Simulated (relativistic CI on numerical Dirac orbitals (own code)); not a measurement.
# Es⁴⁺: 5f valence photoemission

Computed with this model: Dirac-Coulomb-Breit CI, orbitals from a KLI potential per configuration, model QED, valence Slater integrals scaled by 0.8, multiplet model of photoemission in the sudden approximation; configurations [Rn] 5f9 → [Rn] 5f8; 80 K; Lorentzian 0.2 eV and Gaussian 0.3 eV FWHM. Energies are those of the free ion, without screening or charge transfer. The energies are binding energies and can lie tens of eV above those of solids. S is read from ⟨S²⟩ = S(S + 1).

Field parameters in Wybourne normalisation; cubic f-shell fields have B⁴₄ = √(5/14) B⁴₀ and B⁶₄ = −√(7/2) B⁶₀. The field is a parameter set, without covalency.

Computed curve for Oh, B40 = -7430, B60 = 590 cm⁻¹, scaled to 100 at the maximum (points under 2 are left out and the grid is thinned):

| Energy (eV) | Intensity |
| --- | --- |
| 53.3 | 2.3 |
| 53.5 | 3.4 |
| 53.7 | 5.8 |
| 54.0 | 25.3 |
| 54.2 | 78.2 |
| 54.4 | 94.5 |
| 54.6 | 44.2 |
| 54.9 | 34.9 |
| 55.1 | 35.5 |
| 55.3 | 24.6 |
| 55.5 | 10.4 |
| 55.8 | 6.0 |
| 56.0 | 8.1 |
| 56.2 | 19.3 |
| 56.4 | 33.2 |
| 56.6 | 29.5 |
| 56.9 | 61.7 |
| 57.1 | 76.8 |
| 57.3 | 68.9 |
| 57.5 | 81.8 |
| 57.8 | 54.6 |
| 58.0 | 28.5 |
| 58.2 | 24.5 |
| 58.4 | 18.6 |
| 58.7 | 23.1 |
| 58.9 | 34.0 |
| 59.1 | 25.9 |
| 59.3 | 12.6 |
| 59.5 | 10.3 |
| 59.8 | 9.5 |
| 60.0 | 8.2 |
| 60.2 | 5.3 |
| 60.4 | 3.4 |
| 60.7 | 3.4 |
| 60.9 | 2.9 |
| 61.1 | 2.5 |
| 61.3 | 2.1 |
| 61.6 | 4.4 |
| 61.8 | 4.4 |
| 62.0 | 2.2 |

The ground state has S = 2.15, and the centroid lies at 56.69 eV.
